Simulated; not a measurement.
NbCp2(NCO)2 (C12H10N2NbO2). The state is a doublet with charge 0. Geometry PBE-D4/def2-SVP; atoms count from 1.

```xyz
27

Nb    0.008   -0.012   -0.061
C    -0.339   -1.151    2.016
C     0.653   -1.883    1.291
C     0.006   -2.453    0.144
C    -1.360   -2.073    0.166
C    -1.584   -1.247    1.306
H    -0.181   -0.644    2.974
H     1.705   -2.016    1.569
H     0.494   -3.039   -0.642
H    -2.100   -2.309   -0.607
H    -2.539   -0.792    1.597
C    -0.144    1.738    1.579
C    -0.839    2.176    0.410
C     0.143    2.352   -0.625
C     1.419    2.030   -0.090
C     1.253    1.625    1.264
H    -0.600    1.560    2.560
H    -1.914    2.369    0.319
H    -0.062    2.644   -1.661
H     2.360    2.015   -0.651
H     2.051    1.302    1.944
N     1.542   -0.522   -1.320
C     2.327   -0.820   -2.192
O     3.127   -1.117   -3.028
N    -1.200    0.045   -1.714
C    -1.803    0.089   -2.763
O    -2.423    0.136   -3.783
```

In the def2 sets Nb takes a core potential; there is no spin–orbit coupling. Single mean-field runs in def2-TZVP are fitted with def2-universal-jkfit.

(1) Estimate the Mulliken populations from the PBE0/def2-TZVP orbitals of the program.

(2) Where does the spin sit?

(3) And the Mayer bond orders between heavy atoms (over 0.3)?

## Answers

(1) 
```json
{"atom": "Nb1", "charge (e)": "0.77", "spin (α − β)": "0.91", "d electrons": "3.12"}
{"atom": "C2", "charge (e)": "-0.21", "spin (α − β)": "-0.01", "d electrons": "–"}
{"atom": "C3", "charge (e)": "-0.12", "spin (α − β)": "0.02", "d electrons": "–"}
{"atom": "C4", "charge (e)": "-0.12", "spin (α − β)": "0.00", "d electrons": "–"}
{"atom": "C5", "charge (e)": "-0.10", "spin (α − β)": "-0.02", "d electrons": "–"}
{"atom": "C6", "charge (e)": "-0.12", "spin (α − β)": "0.02", "d electrons": "–"}
{"atom": "H7", "charge (e)": "0.14", "spin (α − β)": "0.00", "d electrons": "–"}
{"atom": "H8", "charge (e)": "0.15", "spin (α − β)": "0.00", "d electrons": "–"}
{"atom": "H9", "charge (e)": "0.16", "spin (α − β)": "0.00", "d electrons": "–"}
{"atom": "H10", "charge (e)": "0.15", "spin (α − β)": "0.00", "d electrons": "–"}
{"atom": "H11", "charge (e)": "0.15", "spin (α − β)": "0.00", "d electrons": "–"}
{"atom": "C12", "charge (e)": "-0.21", "spin (α − β)": "-0.01", "d electrons": "–"}
{"atom": "C13", "charge (e)": "-0.11", "spin (α − β)": "0.02", "d electrons": "–"}
{"atom": "C14", "charge (e)": "-0.13", "spin (α − β)": "0.00", "d electrons": "–"}
{"atom": "C15", "charge (e)": "-0.09", "spin (α − β)": "-0.03", "d electrons": "–"}
{"atom": "C16", "charge (e)": "-0.12", "spin (α − β)": "0.01", "d electrons": "–"}
{"atom": "H17", "charge (e)": "0.14", "spin (α − β)": "0.00", "d electrons": "–"}
{"atom": "H18", "charge (e)": "0.15", "spin (α − β)": "0.00", "d electrons": "–"}
{"atom": "H19", "charge (e)": "0.16", "spin (α − β)": "0.00", "d electrons": "–"}
{"atom": "H20", "charge (e)": "0.15", "spin (α − β)": "0.00", "d electrons": "–"}
{"atom": "H21", "charge (e)": "0.14", "spin (α − β)": "0.00", "d electrons": "–"}
{"atom": "N22", "charge (e)": "-0.39", "spin (α − β)": "-0.04", "d electrons": "–"}
{"atom": "C23", "charge (e)": "0.22", "spin (α − β)": "0.04", "d electrons": "–"}
{"atom": "O24", "charge (e)": "-0.31", "spin (α − β)": "0.04", "d electrons": "–"}
{"atom": "N25", "charge (e)": "-0.38", "spin (α − β)": "-0.04", "d electrons": "–"}
{"atom": "C26", "charge (e)": "0.22", "spin (α − β)": "0.04", "d electrons": "–"}
{"atom": "O27", "charge (e)": "-0.31", "spin (α − β)": "0.04", "d electrons": "–"}
```
Mulliken values depend strongly on the basis.

(2) Summed by element: Nb 0.91, C 0.08, H 0.01, N -0.08, O 0.08, of 1 unpaired in all. Largest on single atoms: Nb1 0.91, C26 0.04, C23 0.04.

(3) Nb1–C2 0.41 (2.39 Å); Nb1–C3 0.40 (2.40 Å); Nb1–C4 0.36 (2.45 Å); Nb1–C5 0.31 (2.48 Å); Nb1–C6 0.36 (2.43 Å); Nb1–C12 0.41 (2.40 Å); Nb1–C13 0.40 (2.39 Å); Nb1–C14 0.37 (2.43 Å); Nb1–C15 0.31 (2.48 Å); Nb1–C16 0.35 (2.45 Å); Nb1–N22 0.75 (2.05 Å); Nb1–N25 0.75 (2.05 Å); C2–C3 1.24 (1.43 Å); C2–C6 1.21 (1.44 Å); C3–C4 1.22 (1.43 Å); C4–C5 1.36 (1.42 Å); C5–C6 1.28 (1.43 Å); C12–C13 1.25 (1.43 Å); C12–C16 1.20 (1.44 Å); C13–C14 1.22 (1.44 Å); C14–C15 1.35 (1.42 Å); C15–C16 1.30 (1.42 Å); N22–C23 2.15 (1.21 Å); C23–O24 2.01 (1.19 Å); N25–C26 2.15 (1.21 Å); C26–O27 2.01 (1.19 Å).
